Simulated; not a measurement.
Series AlX3: PBE0-D4/def2-SVP single points on relaxed structures, gas phase. Core potentials for I, no spin–orbit coupling. Binding counts from free atoms in the multiplicity of their measured ground term, without zero-point energy. The structures are stationary points that may keep the symmetry of their start.

```csv
species,atoms,state,geometry,HOMO (eV),LUMO (eV),gap (eV),binding per atom (eV),point group (within 0.1 Å)
AlH3,4,singlet,PBE0-D4/def2-TZVP,-8.56,-1.74,6.83,2.23,D3h
AlCl3,4,singlet,PBE-D4/def2-TZVP,-9.25,-1.21,8.04,3.34,D3h
AlI3,4,singlet,r2SCAN-D4/def2-SVP,-7.72,-1.96,5.76,2.42,D3h
AlF3,4,singlet,PBE-D4/def2-TZVP,-11.37,-1.38,9.99,4.41,D3h
Al(OH)3 (AlO3H3),7,singlet,PBE-D4/def2-TZVP,-8.63,-0.25,8.37,3.97,C3h
Al(CN)3 (AlC3N3),7,singlet,PBE-D4/def2-SVP,-10.56,-3.86,6.70,5.33,D3h
Al(NCS)3 (AlC3S3N3),10,singlet,B3LYP-D4/def2-SVP,-7.57,-2.31,5.27,5.00,–
Al(NH2)3 (AlN3H6),10,singlet,r2SCAN-D4/def2-SVP,-6.36,0.72,7.07,3.52,D3
Al(NCO)3 (AlC3N3O3),10,singlet,PBE0-D4/def2-SVP,-8.70,-1.47,7.23,5.72,D3h
AlMe3 (C3H9Al),13,singlet,PBE-D4/def2-SVP,-7.51,-0.34,7.17,3.78,–
Al(OMe)3 (C3H9AlO3),16,singlet,PBE0-D4/def2-SVP,-7.69,0.05,7.74,4.09,–
Al(CH2SiH3)3 (C3H15AlSi3),22,singlet,PBE0-D4/def2-SVP,-7.80,-0.98,6.82,3.47,–
Al(NMe2)3 (C6H18AlN3),28,singlet,r2SCAN-D4/def2-SVP,-5.79,0.62,6.41,3.99,D3
```

The gap (eV) runs from 5.27 (Al(NCS)3) to 9.99 (AlF3).

Timing: 39 of the runs behind this (inputs of 4 to 28 atoms) took 0.15 to 45 s of wall time each (median 2.7 s), on 2 to 4 threads of various AMD EPYC and Arm Neoverse processors, plus one NVIDIA H100 GPU for 5 of the runs. The hosts and some GPUs were shared, so the times are rough. The program was a development build.
